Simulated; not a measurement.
Ra+, 87 electrons, occupied as [Rn] 7s1.

Method: scalar-relativistic Kohn-Sham, Slater X-alpha with alpha = 0.586, spin-polarised, spherical densities, finite nucleus; open shells are filled with parallel spins first (spin-orbit coupling, left out, can overturn this in heavy ions); Fermi nuclear charge, rms radius 5.7211 fm; computed with a radial shooting solver on a logarithmic mesh with Libxc functionals.

Energy parts (Ry):
total: -49780.7486
kinetic: 57487.7297
electron-nucleus: -125246.2465
Hartree: 18704.1439
exchange: -726.3758

Orbitals (lengths in bohr, moments of r in powers of bohr; r(max) is where P^2 peaks):
| orbital | occ. | eigenvalue (Ry) | <r^4> | <r^2> | <1/r> | r(max) |
|---|---|---|---|---|---|---|
| 1s up | 1 | -7638.372 | 2.484e-07 | 0.0002970 | 113.3 | 0.008797 |
| 1s down | 1 | -7638.372 | 2.484e-07 | 0.0002970 | 113.3 | 0.008797 |
| 2s up | 1 | -1402.827 | 0.00003479 | 0.004465 | 26.68 | 0.05173 |
| 2s down | 1 | -1402.827 | 0.00003479 | 0.004465 | 26.68 | 0.05173 |
| 2p up | 3 | -1182.890 | 0.00003037 | 0.003905 | 22.80 | 0.04368 |
| 2p down | 3 | -1182.889 | 0.00003037 | 0.003905 | 22.80 | 0.04368 |
| 3s up | 1 | -347.6823 | 0.001236 | 0.02864 | 9.861 | 0.1462 |
| 3s down | 1 | -347.6821 | 0.001236 | 0.02864 | 9.861 | 0.1462 |
| 3p up | 3 | -285.8982 | 0.001429 | 0.03023 | 8.758 | 0.1478 |
| 3p down | 3 | -285.8980 | 0.001429 | 0.03023 | 8.758 | 0.1478 |
| 3d up | 5 | -228.2933 | 0.001100 | 0.02510 | 8.168 | 0.1206 |
| 3d down | 5 | -228.2931 | 0.001100 | 0.02510 | 8.168 | 0.1206 |
| 4s up | 1 | -85.15751 | 0.02580 | 0.1341 | 4.285 | 0.3265 |
| 4s down | 1 | -85.15721 | 0.02580 | 0.1341 | 4.285 | 0.3265 |
| 4p up | 3 | -64.94884 | 0.03528 | 0.1552 | 3.806 | 0.3471 |
| 4p down | 3 | -64.94851 | 0.03528 | 0.1552 | 3.806 | 0.3471 |
| 4d up | 5 | -43.30336 | 0.04546 | 0.1712 | 3.434 | 0.3511 |
| 4d down | 5 | -43.30301 | 0.04546 | 0.1712 | 3.434 | 0.3511 |
| 4f up | 7 | -19.90065 | 0.05884 | 0.1789 | 3.075 | 0.3084 |
| 4f down | 7 | -19.90029 | 0.05884 | 0.1789 | 3.075 | 0.3084 |
| 5s up | 1 | -17.85588 | 0.5116 | 0.6017 | 1.889 | 0.6899 |
| 5s down | 1 | -17.85515 | 0.5115 | 0.6017 | 1.889 | 0.6899 |
| 5p up | 3 | -11.81229 | 0.8603 | 0.7716 | 1.630 | 0.7671 |
| 5p down | 3 | -11.81131 | 0.8602 | 0.7715 | 1.630 | 0.7671 |
| 5d up | 5 | -5.21732 | 2.047 | 1.148 | 1.313 | 0.8862 |
| 5d down | 5 | -5.21582 | 2.046 | 1.148 | 1.313 | 0.8861 |
| 6s up | 1 | -2.80005 | 14.81 | 3.184 | 0.7741 | 1.523 |
| 6s down | 1 | -2.79645 | 14.62 | 3.171 | 0.7751 | 1.523 |
| 6p up | 3 | -1.47243 | 40.38 | 5.121 | 0.6037 | 1.849 |
| 6p down | 3 | -1.46048 | 37.95 | 5.001 | 0.6090 | 1.845 |
| 7s up | 1 | -0.52239 | 711.7 | 22.07 | 0.2798 | 3.955 |
| 7s down | 0 | -0.43416 | 714.3 | 21.69 | 0.2871 | 3.830 |

The highest occupied level is 7s up at -7.108 eV. For comparison, the ionisation energy in NIST's Atomic Spectra Database is 10.147 eV (measured). In exact Kohn-Sham theory the highest level is minus the ionisation energy, but local and semilocal functionals leave it too shallow, through self-interaction and a potential that decays too fast; potentials with the right tail come closer. Summed over all electrons, <r^2> = 82.04 bohr^2, which gives a Langevin (diamagnetic) susceptibility term of -65 x 10^-6 cm^3/mol. The electron density at the nucleus is 4.82e+06 e/bohr^3 (large components only). The spin density at the nucleus is 93.65 e/bohr^3 (1s 0.27, 2s 0.05, 3s 0.01, 4s -0.03, 5s -0.13, 6s -1.96, 7s 95.44).

The run behind this took 0.36 s of wall time on one thread (processor not recorded).
